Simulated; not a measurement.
Nb5+, 36 electrons, occupied as [Kr].

All-electron calculation, scalar-relativistic Kohn-Sham, SCAN, spin-polarised, spherical densities, finite nucleus; meta-GGA in the generalised Kohn-Sham scheme; Fermi nuclear charge, rms radius 4.324 fm. Program: a radial shooting solver on a logarithmic mesh with Libxc functionals.

Energy parts (Ry):
| part | energy |
|---|---|
| total | -7631.23381 |
| kinetic | 7858.14395 |
| electron-nucleus | -18214.38352 |
| Hartree | 2960.15342 |
| exchange-correlation | -235.14766 |

Orbitals (lengths in bohr, moments of r in powers of bohr):
orbital  occ.  eigenvalue (Ry)      <r^4>      <r>
1s          2        -1390.213  8.005e-06  0.03610
2s          2        -199.5279   0.001491   0.1579
2p          6        -178.4464   0.001073   0.1377
3s          2        -37.60818    0.07766   0.4418
3p          6        -30.64332    0.08686   0.4448
3d         10        -19.32885    0.09910   0.4322
4s          2         -8.88330      3.001    1.126
4p          6         -6.97266      4.376    1.227

The highest occupied level is 4p at -94.868 eV. The electron density at the nucleus is 8.402e+04 e/bohr^3 (large components only). For comparison, the ionisation energy in NIST's Atomic Spectra Database is 102.07 eV (semi-empirical). In exact Kohn-Sham theory the highest level is minus the ionisation energy, but local and semilocal functionals leave it too shallow, through self-interaction and a potential that decays too fast; potentials with the right tail come closer. The density falls to 0.001 e/bohr^3 at r = 2.71 bohr.

The run behind this took 0.24 s on one thread (processor not recorded).
